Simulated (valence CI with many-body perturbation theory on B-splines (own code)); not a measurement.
**Bk⁴⁸⁺: M1 decay**

Computed by valence CI with perturbative core correlation (CI+MBPT): three valence electrons over a frozen Dirac-Fock core [Kr] 4d10, radial functions for each j: 8 s, 8 p, 9 d, 9 f, 6 g, 3 h, 2 i, with the one-electron correlation potential Σ1, the two-electron term Σ2, the three-electron term Σ3, Breit, model QED; selected CI, second order for the rest, scaled by the run's own slope (own B-spline code, finite nucleus).

The last digits are not significant, and no measured levels were compared; by estimate large intervals hold to a few tenths of a per cent, small ones and those within an open d or f shell to about a per cent. Core correlation moves these levels by up to 7200 cm⁻¹, and in measured spectra 5 to 20 % of such shifts remained as error; rates that hang on mixing are uncertain with them. Only levels of the ground parity were solved; by the run's estimate the other parity begins above the list, which can be wrong where configurations are misplaced.

Lines 51 to 100 of 120 in falling wavelength, among levels below 86.093 eV, chosen from the decays that carry over 1 % of a level's rate. Wavelengths and rates use the calculated energies. Weak lines are less certain than strong ones. Lines between different terms over intervals too small for the method are left out, as are lines whose strength nearly cancels. The highest levels of a list are the least certain. Branching is blank where the lifetime is uncertain.

Levels are named by their leading jj configuration (3d3/2^4 stands for four electrons in 3d with j = 3/2), which in mixed levels can hold well under half, so a name can repeat and another be missing. Letters in brackets count levels of one name in rising energy.

| λ vac (nm) | Upper | Lower | Type | A (s⁻¹) | Branch % |
| --- | --- | --- | --- | --- | --- |
| 66.73 | (4f5/2^2 4f7/2) J=5/2 [b] | (4f5/2^3) J=5/2 | M1 | 3.26e+04 | 56.0 |
| 66.63 | (4f5/2 4f7/2^2) J=7/2 [a] | (4f5/2^2 4f7/2) J=7/2 [a] | M1 | 1.99e+04 | 21.5 |
| 66.50 | (4f5/2^2 4f7/2) J=3/2 [b] | (4f5/2^3) J=5/2 | M1 | 1.89e+04 | 88.5 |
| 66.49 | (4f5/2 4f7/2^2) J=1/2 | (4f5/2^2 4f7/2) J=3/2 [b] | M1 | 5.58e+04 | 80.1 |
| 65.98 | (4f5/2 4f7/2^2) J=1/2 | (4f5/2^2 4f7/2) J=1/2 | M1 | 7.31e+03 | 10.5 |
| 65.16 | (4f5/2 4f7/2^2) J=7/2 [a] | (4f5/2^2 4f7/2) J=5/2 [a] | M1 | 6.56e+04 | 70.6 |
| 64.59 | (4f5/2 4f7/2^2) J=5/2 [a] | (4f5/2^2 4f7/2) J=7/2 [b] | M1 | 9.81e+03 | 13.2 |
| 64.19 | (4f5/2 4f7/2^2) J=13/2 [b] | (4f5/2^2 4f7/2) J=11/2 [b] | M1 | 1.65e+04 | 39.4 |
| 63.62 | (4f5/2 4f7/2^2) J=15/2 | (4f5/2^2 4f7/2) J=13/2 | M1 | 3.72e+04 | 56.0 |
| 63.10 | (4f5/2 4f7/2^2) J=9/2 [b] | (4f5/2^2 4f7/2) J=7/2 [b] | M1 | 7.19e+04 | 70.7 |
| 62.51 | (4f5/2 4f7/2^2) J=11/2 [a] | (4f5/2^2 4f7/2) J=13/2 | M1 | 5.80e+03 | 8.1 |
| 62.01 | (4f7/2^3) J=9/2 | (4f5/2^2 4f7/2) J=7/2 [c] | M1 | 1.50e+04 |  |
| 60.57 | (4f5/2 4f7/2^2) J=3/2 [a] | (4f5/2^2 4f7/2) J=3/2 [a] | M1 | 9.19e+04 | 80.5 |
| 60.44 | (4f5/2^2 4f7/2) J=7/2 [c] | (4f5/2^2 4f7/2) J=7/2 [a] | M1 | 6.69e+03 | 16.7 |
| 59.74 | (4f5/2 4f7/2^2) J=3/2 [a] | (4f5/2^2 4f7/2) J=5/2 [a] | M1 | 1.40e+04 | 12.2 |
| 59.32 | (4f5/2 4f7/2^2) J=3/2 [b] | (4f5/2^2 4f7/2) J=3/2 [b] | M1 | 3.14e+04 |  |
| 59.23 | (4f5/2^2 4f7/2) J=7/2 [c] | (4f5/2^2 4f7/2) J=5/2 [a] | M1 | 1.00e+04 | 25.0 |
| 59.14 | (4f5/2 4f7/2^2) J=3/2 [b] | (4f5/2^2 4f7/2) J=5/2 [b] | M1 | 1.71e+04 |  |
| 58.92 | (4f5/2 4f7/2^2) J=3/2 [b] | (4f5/2^2 4f7/2) J=1/2 | M1 | 6.16e+04 |  |
| 58.59 | (4f5/2 4f7/2^2) J=9/2 [a] | (4f5/2^2 4f7/2) J=9/2 [a] | M1 | 8.15e+04 | 64.9 |
| 57.94 | (4f5/2 4f7/2^2) J=13/2 [a] | (4f5/2^2 4f7/2) J=11/2 [a] | M1 | 1.34e+05 | 91.5 |
| 57.92 | (4f7/2^3) J=9/2 | (4f5/2 4f7/2^2) J=11/2 [a] | M1 | 1.85e+04 |  |
| 56.62 | (4f7/2^3) J=9/2 | (4f5/2 4f7/2^2) J=7/2 [a] | M1 | 4.48e+04 |  |
| 56.50 | (4f5/2 4f7/2^2) J=7/2 [a] | (4f5/2^2 4f7/2) J=9/2 [a] | M1 | 1.56e+03 | 1.7 |
| 56.12 | (4f5/2^2 4f7/2) J=9/2 [a] | (4f5/2^3) J=9/2 | M1 | 5.72e+04 | 99.4 |
| 55.28 | (4f5/2 4f7/2^2) J=5/2 [b] | (4f5/2^2 4f7/2) J=3/2 [b] | M1 | 3.12e+04 | 18.3 |
| 55.26 | (4f5/2 4f7/2^2) J=11/2 [a] | (4f5/2^2 4f7/2) J=9/2 [a] | M1 | 4.56e+04 | 63.8 |
| 55.12 | (4f5/2 4f7/2^2) J=5/2 [b] | (4f5/2^2 4f7/2) J=5/2 [b] | M1 | 6.58e+04 | 38.5 |
| 54.98 | (4f5/2 4f7/2^2) J=13/2 [b] | (4f5/2^2 4f7/2) J=15/2 | M1 | 6.43e+03 | 15.3 |
| 54.70 | (4f5/2 4f7/2^2) J=5/2 [a] | (4f5/2^2 4f7/2) J=7/2 [a] | M1 | 2.29e+04 | 31.0 |
| 54.66 | (4f7/2^3) J=9/2 | (4f5/2 4f7/2^2) J=9/2 [a] | M1 | 6.08e+04 |  |
| 54.37 | (4f5/2 4f7/2^2) J=5/2 [a] | (4f5/2^2 4f7/2) J=3/2 [a] | M1 | 2.42e+04 | 32.6 |
| 53.80 | (4f7/2^3) J=15/2 | (4f5/2 4f7/2^2) J=13/2 [a] | M1 | 1.09e+05 |  |
| 53.71 | (4f5/2 4f7/2^2) J=5/2 [a] | (4f5/2^2 4f7/2) J=5/2 [a] | M1 | 9.08e+03 | 12.2 |
| 53.63 | (4f5/2 4f7/2^2) J=9/2 [b] | (4f5/2^2 4f7/2) J=7/2 [a] | M1 | 6.21e+03 | 6.1 |
| 52.75 | (4f5/2 4f7/2^2) J=17/2 | (4f5/2^2 4f7/2) J=15/2 | M1 | 3.70e+04 | 96.4 |
| 52.74 | (4f5/2^2 4f7/2) J=1/2 | (4f5/2^3) J=3/2 | M1 | 4.37e+04 | 98.2 |
| 52.56 | (4f5/2^2 4f7/2) J=5/2 [b] | (4f5/2^3) J=3/2 | M1 | 2.50e+04 | 43.0 |
| 52.42 | (4f5/2^2 4f7/2) J=3/2 [b] | (4f5/2^3) J=3/2 | M1 | 9.96e+02 | 4.7 |
| 50.74 | (4f5/2 4f7/2^2) J=9/2 [c] | (4f5/2^2 4f7/2) J=9/2 [b] | M1 | 1.59e+04 |  |
| 49.88 | (4f5/2 4f7/2^2) J=1/2 | (4f5/2^2 4f7/2) J=3/2 [a] | M1 | 5.92e+03 | 8.5 |
| 49.53 | (4f5/2 4f7/2^2) J=5/2 [b] | (4f5/2^2 4f7/2) J=7/2 [b] | M1 | 3.03e+04 | 17.8 |
| 48.93 | (4f5/2 4f7/2^2) J=9/2 [a] | (4f5/2^2 4f7/2) J=11/2 [a] | M1 | 1.45e+04 | 11.5 |
| 48.75 | (4f5/2^2 4f7/2) J=7/2 [a] | (4f5/2^3) J=9/2 | M1 | 1.35e+04 | 93.5 |
| 48.70 | (4f5/2 4f7/2^2) J=11/2 [b] | (4f5/2^2 4f7/2) J=13/2 | M1 | 5.97e+03 | 9.9 |
| 48.21 | (4f5/2 4f7/2^2) J=7/2 [b] | (4f5/2^2 4f7/2) J=5/2 [b] | M1 | 5.15e+04 | 69.3 |
| 47.11 | (4f5/2 4f7/2^2) J=13/2 [b] | (4f5/2^2 4f7/2) J=13/2 | M1 | 1.70e+04 | 40.5 |
| 46.59 | (4f5/2 4f7/2^2) J=11/2 [a] | (4f5/2^2 4f7/2) J=11/2 [a] | M1 | 1.66e+04 | 23.2 |
| 46.03 | (4f5/2 4f7/2^2) J=9/2 [c] | (4f5/2^2 4f7/2) J=11/2 [b] | M1 | 2.30e+04 |  |
| 45.98 | (4f5/2 4f7/2^2) J=7/2 [c] | (4f5/2^2 4f7/2) J=9/2 [b] | M1 | 3.95e+04 | 66.1 |

The run behind this took 89 s on one thread of Intel Xeon at 2.3 GHz. The host was shared with other jobs, which can slow a run.
